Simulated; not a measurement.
Question: The mean radii <r> (bohr) of the occupied orbitals of an atom or ion are listed with their occupations. All-electron calculation, Dirac Kohn-Sham, exchange-only PBE, spin-unpolarised, spherical densities, finite nucleus; Fermi nuclear charge, rms radius of each element as measured or else 0.836 A^(1/3) + 0.57 fm. Program: a radial shooting solver on a logarithmic mesh with Libxc functionals.

| orbital | occ. | <r> |
|---|---|---|
| 1s1/2 | 2 | 0.01125 |
| 2s1/2 | 2 | 0.04625 |
| 2p1/2 | 2 | 0.03662 |
| 2p3/2 | 4 | 0.04863 |
| 3s1/2 | 2 | 0.1214 |
| 3p1/2 | 2 | 0.1130 |
| 3p3/2 | 4 | 0.1344 |
| 3d3/2 | 4 | 0.1151 |
| 3d5/2 | 6 | 0.1211 |
| 4s1/2 | 2 | 0.2612 |
| 4p1/2 | 2 | 0.2574 |
| 4p3/2 | 4 | 0.2976 |
| 4d3/2 | 4 | 0.2902 |
| 4d5/2 | 6 | 0.3014 |
| 4f5/2 | 6 | 0.2823 |
| 4f7/2 | 8 | 0.2876 |
| 5s1/2 | 2 | 0.5243 |
| 5p1/2 | 2 | 0.5367 |
| 5p3/2 | 4 | 0.6170 |
| 5d3/2 | 4 | 0.6620 |
| 5d5/2 | 6 | 0.6870 |
| 6s1/2 | 2 | 1.069 |
| 6p1/2 | 2 | 1.141 |
| 5f5/2 | 6 | 0.8263 |
| 5f7/2 | 3 | 0.8422 |
| 6p3/2 | 4 | 1.312 |

Name the element and its charge. Open shells, if any, fill j = l - 1/2 first.

Answer: Z = 104, rutherfordium, charge +9: Rf9+ in [Rn] 5f9. The 1s radius gives Z: for a bare nucleus <r> = (2 gamma + 1)/(2Z) with gamma = sqrt(1 - (Z/c)^2), 0.01107 bohr for Z = 104, and screening makes it slightly larger (0.01125 here). The occupations add up to 95, and the charge is Z minus that.

Cost: the calculation behind this took 0.17 s (wall time) on one thread (processor not recorded).
